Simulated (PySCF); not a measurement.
# Magnetic susceptibility: `[BH3-][N+](C)(C)CB(Cl)Cl`, C₃H₁₁B₂Cl₂N

Molfile (atoms numbered from 1):
```
C3H11B2Cl2N
     RDKit          3D

 19 18  0  0  0  0  0  0  0  0999 V2000
   -0.0990    1.3373   -0.6365 B   0  0  0  0  0  0  0  0  0  0  0  0
   -0.4110   -0.1422   -0.1073 N   0  0  0  0  0  0  0  0  0  0  0  0
   -1.2993   -0.8856   -1.0026 C   0  0  0  0  0  0  0  0  0  0  0  0
   -1.0136   -0.1090    1.2297 C   0  0  0  0  0  0  0  0  0  0  0  0
    0.9337   -0.7573   -0.0282 C   0  0  0  0  0  0  0  0  0  0  0  0
    1.9293    0.4720    0.3838 B   0  0  0  0  0  0  0  0  0  0  0  0
    2.1267    0.7733    2.1532 Cl  0  0  0  0  0  0  0  0  0  0  0  0
    3.4606    0.5756   -0.5355 Cl  0  0  0  0  0  0  0  0  0  0  0  0
    0.0641    1.3383   -1.8013 H   0  0  0  0  0  0  0  0  0  0  0  0
   -0.8356    2.1423   -0.1988 H   0  0  0  0  0  0  0  0  0  0  0  0
    1.0843    1.5099   -0.0915 H   0  0  0  0  0  0  0  0  0  0  0  0
   -1.4454   -1.9057   -0.6418 H   0  0  0  0  0  0  0  0  0  0  0  0
   -0.8723   -0.9190   -2.0024 H   0  0  0  0  0  0  0  0  0  0  0  0
   -2.2639   -0.3833   -1.0574 H   0  0  0  0  0  0  0  0  0  0  0  0
   -1.1972   -1.1235    1.5893 H   0  0  0  0  0  0  0  0  0  0  0  0
   -0.3399    0.3934    1.9201 H   0  0  0  0  0  0  0  0  0  0  0  0
   -1.9565    0.4330    1.1942 H   0  0  0  0  0  0  0  0  0  0  0  0
    1.2021   -1.1229   -1.0207 H   0  0  0  0  0  0  0  0  0  0  0  0
    0.9231   -1.6174    0.6463 H   0  0  0  0  0  0  0  0  0  0  0  0
  1  2  1  0
  2  3  1  0
  2  4  1  0
  2  5  1  0
  5  6  1  0
  6  7  1  0
  6  8  1  0
  1  9  1  0
  1 10  1  0
  1 11  1  0
  3 12  1  0
  3 13  1  0
  3 14  1  0
  4 15  1  0
  4 16  1  0
  4 17  1  0
  5 18  1  0
  5 19  1  0
M  CHG  2   1  -1   2   1
M  END
```

Computed, not measured: PySCF 2.14.0, GIAO wB97X-D/cc-pVDZ magnetisability, rotational g tensor and spin-rotation constants, non-relativistic, gas phase. Geometry: GFN2-xTB.

(1) What are the magnetisability and the molar susceptibility?

(2) Split it along the inertial axes a, b, c into diamagnetic and paramagnetic parts about the centre of mass, with the quadrupole moment.

(3) And the rotational g tensor?

Answers

(1) Isotropic -1631 × 10⁻³⁰ J/T², or -98.2 × 10⁻⁶ cm³/mol; principal values -1691, -1610, -1591 × 10⁻³⁰ J/T², anisotropy 92 × 10⁻³⁰ J/T² (root of half the summed squared differences of the principal values). The susceptibility is in cgs units.

(2) 
```csv
axis,χ (10⁻⁶ cm³/mol),diamagnetic (10⁻⁶ cm³/mol),paramagnetic (10⁻⁶ cm³/mol),summed x² of all electrons (Å²),quadrupole Θ (D Å)
a,-101.8,-724.5,622.8,275.0,+6.63
b,-95.8,-1370.0,1274.2,122.9,-3.19
c,-97.0,-1688.0,1591.0,47.9,-3.44
```
Anisotropies 2χaa − χbb − χcc = -10.7 and 2χbb − χaa − χcc = +7.1 × 10⁻⁶ cm³/mol. Θ is traceless in Buckingham's convention.

(3) 
| axis | rotational constant (GHz) | g | nuclear part | electronic part |
| --- | --- | --- | --- | --- |
| a | 1.9678 | -0.0145 | 0.5612 | -0.5757 |
| b | 0.9475 | -0.0071 | 0.5601 | -0.5672 |
| c | 0.7374 | -0.0050 | 0.5462 | -0.5512 |

Asymmetric top; isotopes 11B, 12C, 35Cl, 1H, 14N; no vibrational averaging.

Cost: the PySCF run behind this (19 atoms in its input) took 37 s of wall time on one thread of Arm Neoverse V1, with a peak memory of 0.82 GiB. The host was shared with other jobs, which can slow a run.
